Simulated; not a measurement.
Reactions of BH6NOSi, SMILES `BN[SiH2]O`.

Computed with an electronic-structure code on PBE0-D4/def2-TZVP structures; ΔE is electronic, products minus reactants. CCSD(T)/CBS adds triple-zeta CCSD(T) − MP2 to the extrapolated MP2 energy (def2 sets, frozen cores). This one scheme is used for every species. Functionals use def2-TZVPP. Elements past krypton have def2 core potentials. For Se, Sn, Te outer-core shells are correlated without core-valence functions, which leaves a few kJ/mol of doubt a bond. Scalar relativity is left out up to krypton. One conformer a species, not always the lowest.

| reaction | PBE-D4 (kcal/mol) | MP2/CBS(def2) (kcal/mol) |
| --- | --- | --- |
| `BN[SiH2]O` + `C=CCC=O` → `O=CC[SiH2]O` + `BNC=C` | 6.7 | 12.1 |
| `BN[SiH2]O` + `O[SiH](F)[TeH]` → `B[TeH]` + `O[SiH2]N[SiH](O)F` | 9.7 | 8.0 |
| `BN[SiH2]O` + `C[Si](F)([SiH3])[SiH3]` → `BN[SiH2][SiH3]` + `C[Si](O)(F)[SiH3]` | -1.0 | -0.6 |
| `BN[SiH2]O` + `CCCO` → `OCC[SiH2]O` + `BNC` | 16.1 | 20.2 |
| `BN[SiH2]O` + `C=C[SiH](O)S[SiH2]O` → `BN[SiH2]C=C` + `O[SiH2]S[SiH](O)O` | -0.9 | -0.4 |
| `BN[SiH2]O` + `FB(S)O[SiH3]` → `BOB(F)S` + `O[SiH2]N[SiH3]` | 13.3 | 13.9 |
| `BN[SiH2]O` + `CC=C=CCl` → `BN[SiH3]` + `CC=C=C(O)Cl` | 38.8 | 45.6 |
| `BN[SiH2]O` + `O[SiH](F)[SiH2]F` → `BN[SiH2]F` + `O[SiH2][SiH](O)F` | -1.0 | -1.4 |
| `BN[SiH2]O` + `O[CH2][SnH2][OH]` → `O[SiH2][SnH2][OH]` + `BNCO` | 7.2 | 14.8 |
| `BN[SiH2]O` + `C=C[Se][SiH2]C` → `C=C[Se][SiH2]O` + `BN[SiH2]C` | 1.4 | 2.1 |

Give the CCSD(T)/CBS values in the same order. (Estimate.)

The program gave: 12.0, 7.3, -1.0, 19.4, -0.7, 13.6, 44.5, -1.3, 13.2, 1.9 kcal/mol.

Largest T1 diagnostic: 0.015, for `B[TeH]`.

Wall times of runs on species here (5 to 15 atoms): PBE-D4/def2-TZVPP single point (31 runs), 0.8 to 15 s each on 2 to 4 threads, plus one NVIDIA H100 GPU for 5 of the runs; PBE0-D4/def2-TZVP vibrational analysis (18 runs), 26 s to 5 min each on 2 to 4 threads. They ran on various AMD EPYC and Arm Neoverse processors (where recorded). Some hosts and some GPUs were shared, and the program was a development build.
